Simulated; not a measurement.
Species: Cf IV. Configuration: [Rn] 5f9 (the NIST ground configuration). Calculated with a radial shooting solver on a logarithmic mesh with Libxc functionals: Dirac Kohn-Sham, PBEsol, spin-unpolarised, spherical densities, point nucleus; open shells fill j = l - 1/2 first.

Unscreened Slater integrals over Kohn-Sham orbitals (hartree). Large and small components are both included. Empty in this configuration: 6d3/2.

F0(5f7/2,5f7/2): 0.79520
F2(5f7/2,5f7/2): 0.39282
F4(5f7/2,5f7/2): 0.25572
F6(5f7/2,5f7/2): 0.18747
F0(5f7/2,5f5/2): 0.80613
F2(5f7/2,5f5/2): 0.39848
F4(5f7/2,5f5/2): 0.25957
G2(5f7/2,5f5/2): 0.39788
G4(5f7/2,5f5/2): 0.25925
G6(5f7/2,5f5/2): 0.19014
F0(5f7/2,6p3/2): 0.61530
F2(5f7/2,6p3/2): 0.26573
G2(5f7/2,6p3/2): 0.16813
G4(5f7/2,6p3/2): 0.12495
F0(5f7/2,6p1/2): 0.68656
G4(5f7/2,6p1/2): 0.17186
F0(5f7/2,6d3/2): 0.47986
F2(5f7/2,6d3/2): 0.16322
G3(5f7/2,6d3/2): 0.071732
G5(5f7/2,6d3/2): 0.054142
F0(5f5/2,5f5/2): 0.81750
F2(5f5/2,5f5/2): 0.40470
F4(5f5/2,5f5/2): 0.26388
F0(5f5/2,6p3/2): 0.61974
F2(5f5/2,6p3/2): 0.26305
G2(5f5/2,6p3/2): 0.16072
G4(5f5/2,6p3/2): 0.12031
F0(5f5/2,6p1/2): 0.69286
G2(5f5/2,6p1/2): 0.23097
F0(5f5/2,6d3/2): 0.48191
F2(5f5/2,6d3/2): 0.15964
G1(5f5/2,6d3/2): 0.088089
G3(5f5/2,6d3/2): 0.067349
F0(6p3/2,6p3/2): 0.54018
F2(6p3/2,6p3/2): 0.29637
F0(6p3/2,6p1/2): 0.57810
G2(6p3/2,6p1/2): 0.29235
F0(6p3/2,6d3/2): 0.44680
F2(6p3/2,6d3/2): 0.22373
G1(6p3/2,6d3/2): 0.26060
G3(6p3/2,6d3/2): 0.16322
F0(6p1/2,6p1/2): 0.62985
F0(6p1/2,6d3/2): 0.46445
G1(6p1/2,6d3/2): 0.20081
F0(6d3/2,6d3/2): 0.39343
F2(6d3/2,6d3/2): 0.21170

The calculation behind this needed 0.26 s of wall time on one thread (processor not recorded).
